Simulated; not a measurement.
Values are calculated unless marked as measured or tabulated.
Q: Ionisation of neutral seaborgium, [Rn] 5f14 6d4 7s2, to Sg+, [Rn] 5f14 6d3 7s2, under several functionals. Scalar-relativistic Kohn-Sham, spin-unpolarised, spherical densities, finite nucleus; a radial shooting solver on a logarithmic mesh with Libxc functionals. Known Delta-SCF values: LDA (Slater exchange, Perdew-Zunger correlation) 7.876 eV. What does MS2 meta-GGA give, and what is its highest occupied eigenvalue?

A: 7.669 eV by Delta-SCF; the 6d eigenvalue is -3.708 eV. NIST: 7.8 eV (semi-empirical).

Beside tabulated values, note that spin-unpolarised runs miss the spin-polarisation part of the exchange energy of open shells, and scalar-relativistic runs lack spin-orbit coupling.

Timing: 20 timed runs behind this took 0.15 to 0.19 s of wall time each (median 0.18 s), on one thread (processor not recorded).
